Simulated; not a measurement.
Reactions of CBr₂F₂ (`FC(F)(Br)Br`).

Computed with an electronic-structure code on PBE0-D4/def2-TZVP structures; ΔE is electronic, products minus reactants. CCSD(T)/CBS is the MP2 limit (def2-TZVPP, def2-QZVPP) plus CCSD(T) − MP2 in def2-TZVPP, frozen cores. This one scheme is used for every species, atoms too. DFT in def2-TZVPP. B3LYP here is the variant with VWN-RPA as its local correlation; programs differ in this. Open shells (•) are unrestricted, without spin–orbit coupling. Spin–orbit coupling would lower the free atoms: a little for C, F; clearly for Br. For Br outer-core shells are correlated without core-valence functions, so the limit isn't a true one: a few kJ/mol of doubt a bond, and 10 to 20 or more in all where bonds break to atoms. Scalar relativity is left out up to krypton.

| reaction | CCSD(T)/CBS(def2) (kJ/mol) |
| --- | --- |
| `FC(F)(Br)Br` → Br₂ + `F[C]F` | 229 |
| `FC(F)(Br)Br` + HBr → `FC(Br)(Br)Br` + H–F | 13 |
| `FC(F)(Br)Br` + H₂ → `FC(Br)Br` + H–F | -90 |
| `FC(F)(Br)Br` + HCl → `FC(F)(Cl)Br` + HBr | ? |
| `FC(F)(Br)Br` + HCl → `FC(Cl)(Br)Br` + H–F | ? |
| `FC(F)(Br)Br` + H₂ → `FC(F)Br` + HBr | -97 |
| `FC(F)(Br)Br` → 2 Br• + C• + 2 F• | 1534 |

Problem. Fill in the missing values. (An estimate is asked.)

Solution. The program gave: `FC(F)(Br)Br` + HCl → `FC(F)(Cl)Br` + HBr: -0.1 kJ/mol; `FC(F)(Br)Br` + HCl → `FC(Cl)(Br)Br` + H–F: +15.2 kJ/mol.

Largest T1 diagnostic: 0.017, for `F[C]F`.

Wall-clock times of runs on species here (2 to 5 atoms): PBE0-D4/def2-TZVPP single point (12 runs), 0.05 to 3.7 s each; PBE0-D4/def2-TZVP vibrational analysis (12 runs), 0.15 s to 2 min each. They ran on 2 to 4 threads of various AMD EPYC, Arm Neoverse and Intel Xeon processors (where recorded). Some hosts were shared with other jobs. The program was a development build.
